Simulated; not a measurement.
Total energies of CH6Cl2Si2, SMILES `C[Si]([SiH3])(Cl)Cl`.

```json
{"atom": "C1", "x (Å)": "-1.407", "y (Å)": "-0.955", "z (Å)": "0.489"}
{"atom": "Si2", "x (Å)": "-0.037", "y (Å)": "0.279", "z (Å)": "0.682"}
{"atom": "Si3", "x (Å)": "1.335", "y (Å)": "0.578", "z (Å)": "-1.187"}
{"atom": "Cl4", "x (Å)": "-0.863", "y (Å)": "2.106", "z (Å)": "1.158"}
{"atom": "Cl5", "x (Å)": "1.158", "y (Å)": "-0.309", "z (Å)": "2.255"}
{"atom": "H6", "x (Å)": "-2.074", "y (Å)": "-0.655", "z (Å)": "-0.322"}
{"atom": "H7", "x (Å)": "-0.997", "y (Å)": "-1.942", "z (Å)": "0.262"}
{"atom": "H8", "x (Å)": "-1.986", "y (Å)": "-1.020", "z (Å)": "1.413"}
{"atom": "H9", "x (Å)": "1.984", "y (Å)": "-0.713", "z (Å)": "-1.539"}
{"atom": "H10", "x (Å)": "2.373", "y (Å)": "1.592", "z (Å)": "-0.874"}
{"atom": "H11", "x (Å)": "0.514", "y (Å)": "1.040", "z (Å)": "-2.337"}
```

The species carries charge 0 and has multiplicity 1. Geometry: relaxed with PBE0-D4/def2-TZVP. Basis def2-TZVPP.

RPA on PBE orbitals: Hartree–Fock energy of these orbitals -1538.34417 Eh, correlation -1.39380 Eh (frozen core).

```csv
functional,energy without D4 (Eh),D4 term (kJ/mol)
LDA (SPW92),-1535.58222,–
PBE,-1540.54123,-32.9
revPBE,-1540.97500,-83.9
BLYP,-1541.23211,-69.8
B97M-V,-1540.90173,–
PBE0,-1540.68535,-28.4
B3LYP,-1541.35578,-53.5
r2SCANh,-1541.13847,-8.8
HSE06 (plane-wave form),-1540.65391,-26.9
BHLYP,-1541.25601,-45.4
CAM-B3LYP,-1541.29407,-29.6
LC-ωPBE,-1540.82725,–
ωB97X-V,-1541.04623,–
PBE-QIDH,-1540.34578,–
```

(1) Give the same for r2SCAN, r2SCAN0, ωB97M-V, B2PLYP. (An estimate is asked.)

B3LYP takes the VWN-RPA correlation (the form of Gaussian; ORCA's B3LYP/G). HSE06 is the plane-wave form, built on full-range PBE exchange. The double hybrids freeze the cores in their second-order part.

## Answers

(1) The calculation gave: 
```json
{"functional": "r2SCAN", "energy without D4 (Eh)": "-1541.14509", "D4 term (kJ/mol)": "-8.0"}
{"functional": "r2SCAN0", "energy without D4 (Eh)": "-1541.12967", "D4 term (kJ/mol)": "-9.8"}
{"functional": "ωB97M-V", "energy without D4 (Eh)": "-1541.16443", "D4 term (kJ/mol)": "–"}
{"functional": "B2PLYP", "energy without D4 (Eh)": "-1540.73823", "D4 term (kJ/mol)": "–"}
```

LC-ωPBE has ω = 0.4 bohr⁻¹.

Wall-clock times of runs on this molecule (11 atoms): PBE0-D4/def2-TZVPP single point, 4.7 s; B97M-V/def2-TZVPP single point, 10 s; wB97X-V/def2-TZVPP single point, 11 s; wB97M-V/def2-TZVPP single point, 16 s; PBE0-D4/def2-TZVP relaxation, 33 s; PBE0-D4/def2-TZVP vibrational analysis, 3.2 min. They ran on 4 threads (processor not recorded). The program was a development build.
